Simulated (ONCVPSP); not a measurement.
**PBEsol ONCV dataset for Np, scalar-relativistic all-electron reference.**

| Property | Result |
| --- | --- |
| Element | Np (Z = 93) |
| Generator | ONCVPSP 4.0.1 |
| Type | optimised norm-conserving Vanderbilt (ONCV) |
| Functional | PBEsol |
| Relativity | scalar-relativistic |
| Frozen core | [Xe] 4f14 5d10 |
| Valence charge | 15 |
| Reference configuration | 5f3.5 6s2 6p6 6d1.5 7s2 |
| Partial waves | 6s+7s: rc 2.45 bohr, ncon 4, nbas 8, qcut 5.8 1/bohr, 2 projectors; 6p: rc 2.05 bohr, ncon 4, nbas 8, qcut 4.5 1/bohr, 1 projector; 6d: rc 3.80 bohr, ncon 4, nbas 8, qcut 3.5 1/bohr, 1 projector; 5f: rc 1.25 bohr, ncon 4, nbas 7, qcut 9.5 1/bohr, 2 projectors, debl 1.7 Ha |
| Local potential | polynomial inside 1.20 bohr (lpopt 5, dvloc0 0 Ha) |
| Core correction | none |

All-electron outer shells of the reference configuration (PBEsol, scalar-relativistic, ld1.x):

```json
{"shell": "5d", "level (eV)": "-106.78", "outermost node (bohr)": "0.42", "outermost maximum (bohr)": "0.78"}
{"shell": "6s", "level (eV)": "-51.45", "outermost node (bohr)": "0.76", "outermost maximum (bohr)": "1.31"}
{"shell": "6p", "level (eV)": "-25.09", "outermost node (bohr)": "0.87", "outermost maximum (bohr)": "1.58"}
{"shell": "5f", "level (eV)": "-5.87", "outermost node (bohr)": "0.43", "outermost maximum (bohr)": "1.02"}
{"shell": "7s", "level (eV)": "-4.54", "outermost node (bohr)": "1.70", "outermost maximum (bohr)": "3.34"}
{"shell": "6d", "level (eV)": "-2.69", "outermost node (bohr)": "1.04", "outermost maximum (bohr)": "2.29"}
```

What the tests gave:

```
Cutoffs needed      : 91 Ha and 127 Ha (the cutoffs (Ha) at which the residual kinetic energy of the hardest occupied pseudo-wave falls to 1 and 0.1 mHa per electron)
Ghost test          : ghosts flagged at negative energy: s at -195.9 eV, p at -87.7 eV; GHOST(+) flagged for d at 0.89 eV; a true bound ghost makes a file unfit for plane-wave use
Configuration tests : 3 of 4 tests not solved or not reliable
```

Generation and tests took about 4.7 s on one core of a shared server CPU.
